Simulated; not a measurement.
`Cl[SiH2]C[SiH2]Cl` + `C=N` → `C=N[SiH2]Cl` + `C[SiH2]Cl`  (ligand exchange at the Si–C bond)

Calculated with an electronic-structure code (gas phase, PBE0-D4/def2-TZVP geometries, no zero-point term in ΔE). CBS: MP2 limit from def2 TZ/QZ plus the TZ coupled-cluster correction, frozen cores. This one scheme is used for every species. DFT in def2-TZVPP. B3LYP here is the variant with VWN-RPA as its local correlation; programs differ in this. One conformer a species, not always the lowest.

Question: Is it downhill or uphill in electronic energy at CCSD(T)/CBS, and by how much? (An estimate is asked.)

Answer: The calculation gave: Downhill: ΔE = -10.1 kcal/mol.

Question: What do these levels give: PBE-D4, BLYP-D4, r2SCAN-D4, B3LYP-D4, ωB97M-V, B2PLYP, PBE0, B3LYP, RPA@PBE/def2-TZVPP, CCSD(T)/def2-SVP, HF/def2-TZVPP, SCS-MP2/def2-QZVPP? (An estimate is asked.)

Answer: The calculation gave: PBE-D4 -10.0, BLYP-D4 -11.9, r2SCAN-D4 -11.2, B3LYP-D4 -11.7, ωB97M-V -10.5, B2PLYP -11.8, PBE0 -10.3, B3LYP -12.4, RPA@PBE/def2-TZVPP -8.9, CCSD(T)/def2-SVP -9.3, HF/def2-TZVPP -13.1, SCS-MP2/def2-QZVPP -11.0 kcal/mol.

Largest T1 diagnostic among the species: 0.012.

In def2-TZVPP, CCSD(T) changes the Hartree–Fock value by +3.4 kcal/mol (the triples alone add +0.2 kcal/mol) and MP2 changes it by +2.7 kcal/mol. The D4 term adds +0.7 kcal/mol with B3LYP and +0.5 kcal/mol with PBE0; it sums over pairs of atoms, weighted by their polarisabilities, and B3LYP, whose exchange is more repulsive, gets the larger term. Leaving LDA and LC-ωPBE aside and taking each functional with its dispersion term where it has one, the values spread over 2.0 kcal/mol, from BLYP-D4 to PBE0-D4.

Wall times of runs on species here (5 to 11 atoms): CCSD(T)/def2-SVP single point (4 runs), 0.6 to 13 s each on 2 threads; PBE0-D4/def2-TZVP vibrational analysis (4 runs), 11 s to 2 min each on 2 threads, plus one NVIDIA H100 GPU for one of the runs. The processor was Arm Neoverse V1 (where recorded). Some hosts and some GPUs were shared with other jobs. The program was a development build.
